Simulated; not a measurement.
input.yaml

```yaml
crystal:
  periodic: [false, false, false]
  atoms:
    - { symbol: Ge, position_ang: [0.0, 0.0, 0.0] }
    - { symbol: H, position_ang: [0.0, 0.0, 1.9] }
    - { symbol: O, position_ang: [1.6691, 0.0, -0.5894] }
    - { symbol: H, position_ang: [1.9855, -0.9521, -0.7061] }
    - { symbol: O, position_ang: [-0.8337, 1.4443, -0.5894] }
    - { symbol: H, position_ang: [-1.7915, 1.2136, -0.8118] }
    - { symbol: H, position_ang: [-0.73, -1.2648, -0.5162] }
    - { symbol: Cl, position_ang: [1.3216, 1.9931, 0.7946] }
    - { symbol: H, position_ang: [0.5417, 0.817, 1.9424] }
basis:
  gaussian: { orbitals: def2-SVP }
hamiltonian:
  xc: lda
relax:
  f_tol: 0.15
  max_steps: 25
  restrain:
    - { distance: [0, 7], at: 3.42, k: 30.0 }
    - { distance: [8, 1], at: 1.86, k: 30.0 }
    - { distance: [0, 1], at: 1.55, k: 30.0 }
    - { distance: [8, 7], at: 1.37, k: 30.0 }
```

Run as:

```bash
$ dft run input.yaml --threads 2 --pin off --max-ram 3072MiB --backend cpu --events-out ev --progress --plain --runs-dir out
```

Hardware: 2 threads of AMD EPYC 9R45 96-Core Processor (Zen 5), on a shared host.

**Question.** Roughly how long does this run take, and how much memory?

**Answer.** 8.4 s, with a peak of 0.16 GiB, for 21 ionic steps.
